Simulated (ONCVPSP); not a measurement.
## Sr: excitation energies, all-electron against ONCV

Sr (Z = 38), optimised norm-conserving Vanderbilt (ONCV), made with ONCVPSP 4.0.1 (PBE, scalar-relativistic). Core [Kr], reference 4d0.5 5s1.5. Waves: 5s: rc 4.00 bohr, ncon 3, nbas 7, qcut 1.3 1/bohr, 1 projector; p scattering state at 0.28 Ha: rc 3.70 bohr, ncon 4, nbas 7, qcut 2.2 1/bohr, 2 projectors, debl 0.6 Ha; 4d: rc 3.35 bohr, ncon 4, nbas 8, qcut 3.7 1/bohr, 1 projector; f scattering state at 0.45 Ha: rc 4.25 bohr, ncon 3, nbas 7, qcut 2.9 1/bohr, 2 projectors, debl 1.3 Ha. Local part: polynomial inside 3.25 bohr (lpopt 3, dvloc0 6 Ha). Core correction: none.

In the p channel the program set the typed energies aside and used 0.050, 0.650 Ha.

Energies are relative to the spin-unpolarised reference configuration 4d0.5 5s1.5; without spin polarisation the order of configurations can differ from experiment.

| valence configuration | charge | ΔE all-electron (eV) | error AE − PS (meV) |
| --- | --- | --- | --- |
| 4d0 5s2 | 0 | -1.146 | +33 |
| 4d0 5s1 | +1 | 4.740 | +75 |
| 4d0 5s1.5 | +0.5 | 1.193 | +49 |
| 4d1 5s1 | 0 | 1.179 | +21 |

Levels in the configuration 4d0 5s2:

```tsv
level	all-electron (eV)	pseudo (eV)
5s	-3.526	-3.498
```

Run time: the ONCVPSP run behind this needed 5.6 s (wall time) on one thread (processor not recorded).
